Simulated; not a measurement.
`CC[Si](O)(F)F` → `[CH2]` (triplet) + `C[Si](O)(F)F` at 400 K and 1 bar (formal loss of a carbene).

Gas-phase electronic energies from the program, PBE0-D4/def2-TZVP geometries. CBS: MP2 limit from def2 TZ/QZ plus the TZ coupled-cluster correction, frozen cores. This one scheme is used for every species. Triplets are unrestricted, without spin–orbit coupling. Each species was taken in one conformer, which may not be the lowest.

```json
{"species": "`CC[Si](O)(F)F`", "CCSD(T)/CBS energy (Eh)": "-643.77545", "H − E (kJ/mol)": "264.4", "S (J/(mol·K))": "406.2"}
{"species": "`[CH2]` (triplet)", "CCSD(T)/CBS energy (Eh)": "-39.09499", "H − E (kJ/mol)": "59.0", "S (J/(mol·K))": "205.7"}
{"species": "`C[Si](O)(F)F`", "CCSD(T)/CBS energy (Eh)": "-604.51944", "H − E (kJ/mol)": "182.4", "S (J/(mol·K))": "367.1"}
```

H − E and S are ideal-gas, rigid-rotor, harmonic terms from PBE0-D4/def2-TZVP, for one conformer and one mirror image of each species, with the whole ground term of open shells counted as degenerate. 1 Eh = 2625.50 kJ/mol, R = 8.31446 J/(mol·K).

**Question.** By hand: ΔE, ΔH, ΔS and ΔG.

**Answer.** ΔE = (-39.09499) + (-604.51944) − (-643.77545) = 0.16102 Eh = 422.8 kJ/mol. Δ(H − E) = 59.0 + 182.4 − 264.4 = -23.0, so ΔH = 399.8 kJ/mol. ΔS = 205.7 + 367.1 − 406.2 = 166.6 J/(mol·K). ΔG = 399.8 − 400 × (166.6)/1000 = 333.2 kJ/mol.

**Question.** By hand: the equilibrium constant, and the temperature at which ΔG would vanish if ΔH and ΔS stayed fixed.

**Answer.** log₁₀ K = −ΔG/(RT ln 10) = -43.5. ΔG = 0 at ΔH/ΔS = 2400 K.

The number of gas molecules changes by +1, which sets the sign of ΔS. A doubt of 5 kJ/mol in ΔE shifts log₁₀ K by 0.7 here. Other conformers and mirror images would add mixing entropy, several J/(mol·K) or more a flexible species. Modes under 60 cm⁻¹, often nearly free rotors, make the harmonic entropy too high. A triplet takes part, so the spin changes. These are equilibria of isolated gas molecules and say nothing of rates. Largest T1 diagnostic: 0.011 (customary marks: 0.02 for closed shells, 0.045 for open ones).

Wall times of runs on species here (3 to 12 atoms): PBE0-D4/def2-TZVP relaxation (3 runs), 2.4 to 30 s each; PBE0-D4/def2-TZVP vibrational analysis (3 runs), 1.9 s to 3.2 min each. They ran on 2 to 4 threads of various AMD EPYC and Arm Neoverse processors. The hosts were shared, so the times are rough. The program was a development build.
